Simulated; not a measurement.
Exchange energies: the exact (Fock) value of the Kohn-Sham orbitals and density-functional approximations, as 100 (|E| - |E exact|)/|E exact|, negative where the magnitude is too small. Species: Rn [Rn]; Bk4+ [Rn] 5f7; Si2+ [Ne] 3s2; Cd2+ [Kr] 4d10. All-electron calculation, non-relativistic Kohn-Sham, r2SCAN, spin-polarised, spherical densities, point nucleus; meta-GGA in the generalised Kohn-Sham scheme. Program: a radial shooting solver on a logarithmic mesh with Libxc functionals. Every spin shell is full or empty, so the densities are truly spherical. Functionals are evaluated on that one density, not self-consistently.

| functional | Rn | Bk4+ | Si2+ | Cd2+ |
|---|---|---|---|---|
| exact (hartree) | -387.410 | -469.316 | -19.7609 | -148.556 |
| LDA | -3.73 | -3.52 | -8.36 | -4.97 |
| B88 | +0.01 | +0.03 | +0.05 | -0.01 |
| revPBE | -0.31 | -0.28 | -0.02 | -0.31 |
| PW91 | -0.01 | +0.01 | -0.08 | -0.04 |
| PW86 | -0.46 | -0.47 | +0.65 | -0.21 |
| AM05 | -3.55 | -3.35 | -7.23 | -4.62 |
| B86b | -0.06 | -0.04 | +0.16 | -0.03 |
| EV93 | -0.59 | -0.58 | +1.60 | -0.28 |
| revTPSS | -0.94 | -0.91 | -0.34 | -0.93 |
| SCAN | +0.01 | -0.01 | +0.27 | +0.16 |
| r2SCAN | -0.22 | -0.24 | +0.03 | -0.10 |
| TASK | -1.80 | -1.70 | -3.04 | -2.26 |
| MVS | +0.05 | +0.03 | -0.23 | +0.08 |

Time and hardware: 4 timed runs behind this needed 0.18 to 0.44 s of wall time each, on one thread (processor not recorded).
